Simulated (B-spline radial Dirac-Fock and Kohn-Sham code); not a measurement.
# X-ray scattering factor of Rn⁶³⁺

System: Rn⁶³⁺ in the configuration [Ar] 3d5.

Input file task.json (cfg lists n, l and occupation; rrms is the nuclear radius in fm):

```json
{"items": [{
  "Z": 86,
  "q": 63,
  "cfg": [[1, 0, 2], [2, 0, 2], [2, 1, 6], [3, 0, 2], [3, 1, 6], [3, 2, 5]],
  "A": 222,
  "rrms": 5.6915,
  "do": ["scatter"],
  "s": [0.0, 0.05, 0.1, 0.15, 0.2, 0.25, 0.3, 0.35, 0.4, 0.45, 0.5, 0.6, 0.7, 0.8, 0.9, 1.0, 1.1, 1.2, 1.4, 1.6, 1.8, 2.0, 2.5, 3.0, 3.5, 4.0, 5.0, 6.0],
  "pz": [0, 0.1, 0.2, 0.3, 0.4, 0.5, 0.6, 0.8, 1.0, 1.2, 1.4, 1.6, 1.8, 2.0, 2.5, 3.0, 4.0, 5.0, 7.0, 10.0, 15.0, 20.0, 30.0, 40.0, 60.0, 100.0],
  "hv_scatter": [1000, 5000, 10000, 17479.3, 30000, 50000, 100000, 500000]
}]}
```

Run with: `python xray_run.py task.json out`

Model: Dirac-Fock orbitals of the configuration average with a finite nucleus. Program: a radial B-spline solver. f₀ is the Fourier transform of the spherical electron density, S the Waller-Hartree incoherent function, and s = sin θ/λ.

| s (Å⁻¹) | f₀ | S |
| --- | --- | --- |
| 0 | 23.000 | 0.000 |
| 0.05 | 22.993 | 0.006 |
| 0.1 | 22.972 | 0.026 |
| 0.15 | 22.938 | 0.058 |
| 0.2 | 22.890 | 0.103 |
| 0.25 | 22.828 | 0.160 |
| 0.3 | 22.753 | 0.230 |
| 0.35 | 22.665 | 0.311 |
| 0.4 | 22.564 | 0.405 |
| 0.45 | 22.450 | 0.510 |
| 0.5 | 22.324 | 0.626 |
| 0.6 | 22.035 | 0.890 |
| 0.7 | 21.701 | 1.194 |
| 0.8 | 21.325 | 1.534 |
| 0.9 | 20.910 | 1.906 |
| 1 | 20.460 | 2.305 |
| 1.1 | 19.978 | 2.728 |
| 1.2 | 19.471 | 3.169 |
| 1.4 | 18.392 | 4.092 |
| 1.6 | 17.258 | 5.044 |
| 1.8 | 16.102 | 5.997 |
| 2 | 14.953 | 6.931 |
| 2.5 | 12.268 | 9.091 |
| 3 | 10.043 | 10.929 |
| 3.5 | 8.355 | 12.446 |
| 4 | 7.153 | 13.694 |
| 5 | 5.725 | 15.613 |
| 6 | 4.889 | 17.044 |

f₀ starts at the number of electrons, 23, and has fallen to half at s ≈ 2.67 Å⁻¹. The sum of ⟨r²⟩ over the electrons is 0.3748 bohr².

Values without a named source are computed, but for edge energies of neutral atoms, which are taken from tables.
